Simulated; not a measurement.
The numbers below are computed, except where a source is named.
Md5+, configuration [Rn] 5f10 (the NIST ground configuration). Level of theory: Dirac Kohn-Sham, LDA (Slater exchange, Perdew-Wang correlation), spin-unpolarised, spherical densities, point nucleus; open shells fill j = l - 1/2 first (a radial shooting solver on a logarithmic mesh with Libxc functionals).

Normalised radial functions P(r) = r R(r) (large component), r in bohr:

```
   r/bohr * 5d3/2 (the largest magnitude, 1.4, reaches the edge; | marks zero)
0.0004979                             *
0.0005797                             *
0.0006695                             *
0.0007794                             *
0.0009073                             *
 0.001056                             *
  0.00122                             *
  0.00142                             *
 0.001653                             *
 0.001925                             *
 0.002223                             *
 0.002588                             *
 0.003012                             *
 0.003479                             *
  0.00405                             *
 0.004715                             *
 0.005489                             *
 0.006339                             *
  0.00738                             *
 0.008591                             *
     0.01                             *
  0.01155                             |*
  0.01345                             |*
  0.01565                             |*
  0.01822                             | *
  0.02105                             | *
   0.0245                             |  *
  0.02852                             |   *
  0.03294                             |    *
  0.03835                             |     *
  0.04464                             |       *
  0.05197                             |        *
  0.06002                             |         *
  0.06988                             |          *
  0.08135                             |          *
   0.0947                             |        *
   0.1094                             |     *
   0.1273                             | *
   0.1482                         *   |
   0.1712                    *        |
   0.1993               *             |
    0.232             *               |
   0.2701               *             |
   0.3119                     *       |
   0.3631                             *
   0.4227                             |          *
   0.4921                             |                   *
   0.5683                             |                        *
   0.6616                             |                          *
   0.7703                             |                        *
   0.8967                             |                   *
    1.036                             |             *
    1.206                             |        *
    1.403                             |    *
    1.621                             | *
    1.887                             |*
    2.197                             *
    2.557                             *
    2.953                             *
    3.438                             *
    4.003                             *
     4.66                             *
    5.381                             *
    6.265                             *
```

5d3/2: eigenvalue -218.55 eV, 2 radial nodes at r = 0.134, 0.361 bohr, <r> = 0.709 bohr, 90 % of the charge inside 1.03 bohr.

Run time: the run behind this took 0.29 s of wall time on one thread (processor not recorded).
